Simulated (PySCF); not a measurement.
Choosing a molecule for a target property.

Each SMILES stands for a single optimised conformer of the isolated species, non-relativistic unless stated; the electronic structure was computed with PySCF and density fitting.

Dipoles, sizes and rotational constants follow the conformer. The torsions of the flexible species, by atom-mapped SMILES:
- `[CH:1]#[C:2][BH:3][CH:4]=[CH2:5]`: C2–B3–C4–C5 -1°
- `[CH2:1]=[CH:2][S:3][CH2:4][CH3:5]`: C1–C2–S3–C4 180°, C2–S3–C4–C5 180°

The conformers of `C#C[C@@H]1CCSC1` aren't listed.

(1) Wanted: HOMO energy below -7.6 eV (B3LYP/def2-SVPD) and lowest triplet excitation (Tamm–Dancoff) above 4 eV (TDA B3LYP/def2-SVPD), at PBE0-D3(BJ)/def2-SVP geometries. Which candidate meets both?
A. `C#CBC=C`
B. `FB1SCCS1`
C. `C#C[C@@H]1CCSC1`
D. `C[C+](C)C`
E. `Cc1cccccc1=O`
F. `B/C=C\C#C`
G. `C=CSCC`

(2) Wanted: lowest singlet excitation between 3.9 eV and 5.2 eV (TDDFT B3LYP/def2-SVPD) and static isotropic polarisability below 80 au (B3LYP/def2-SVPD), at PBE0-D3(BJ)/def2-SVP geometries. Which candidate meets both?
A. `FB1SCCS1`
B. `C[C+](C)C`
C. `C1[C@@H](CCS1)C#C`
D. `C#CBC=C`
E. `Cc1cccccc1=O`
F. `B/C=C\C#C`

(3) Wanted: HOMO–LUMO gap below 5 eV (B3LYP/def2-SVPD) and dipole moment below 2.4 D (B3LYP/def2-SVPD), at PBE0-D3(BJ)/def2-SVP geometries. Which candidate meets both?
A. `C=CSCC`
B. `Cc1cccccc1=O`
C. `C(/C#C)=C/B`
D. `FB1SCCS1`

(4) Wanted: smallest rotational constant between 1.4 GHz and 4 GHz (PBE0-D3(BJ)/def2-SVP) and vertical ionisation energy above 9.8 eV (ΔSCF B3LYP/def2-SVPD), at PBE0-D3(BJ)/def2-SVP geometries. Which candidate meets both?
A. `C#CBC=C`
B. `Cc1cccccc1=O`
C. `C=CSCC`
D. `B/C=C\C#C`
E. `C[C+](C)C`

Results:

(1) D. Computed values:
```
        species  HOMO energy  lowest triplet excitation (Tamm–Dancoff)
      C[C+](C)C    -16.02 eV                                   5.25 eV
        C#CBC=C     -7.71 eV                                   3.31 eV
      B/C=C\C#C     -7.40 eV                                   2.72 eV
       FB1SCCS1     -6.94 eV                                   4.80 eV
   Cc1cccccc1=O     -6.63 eV                                   2.42 eV
C#C[C@@H]1CCSC1     -6.16 eV                                   4.62 eV
         C=CSCC     -5.88 eV                                   3.66 eV
```

(2) F. Computed values:
| species | lowest singlet excitation | static isotropic polarisability |
| --- | --- | --- |
| Cc1cccccc1=O | 3.47 eV | 103.2 au |
| C#CBC=C | 3.83 eV | 63.8 au |
| B/C=C\C#C | 4.02 eV | 67.4 au |
| C1[C@@H](CCS1)C#C | 5.02 eV | 89.2 au |
| FB1SCCS1 | 5.32 eV | 75.1 au |
| C[C+](C)C | 5.78 eV | 46.5 au |

(3) C. Computed values:
| species | HOMO–LUMO gap | dipole moment |
| --- | --- | --- |
| Cc1cccccc1=O | 4.19 eV | 4.07 D |
| C(/C#C)=C/B | 4.61 eV | 1.36 D |
| C=CSCC | 5.71 eV | 1.74 D |
| FB1SCCS1 | 6.40 eV | 3.12 D |

(4) A. Computed values:
| species | smallest rotational constant | vertical ionisation energy |
| --- | --- | --- |
| Cc1cccccc1=O | 1.012 GHz | 8.52 eV |
| C=CSCC | 1.698 GHz | 8.10 eV |
| C#CBC=C | 2.557 GHz | 10.03 eV |
| B/C=C\C#C | 2.683 GHz | 9.64 eV |
| C[C+](C)C | 4.508 GHz | 18.43 eV |

Wall time of the runs with 10 to 17 atoms in the input: PBE0-D3(BJ)/def2-SVP geometry optimisation (5 runs), 18 to 62 s each; TDDFT B3LYP/def2-SVPD (7 runs), 45 s to 3.2 min each. They ran on one thread of Arm Neoverse N1 (where recorded). Each time covers all that its run computed. Some hosts were shared with other jobs, which can slow a run.
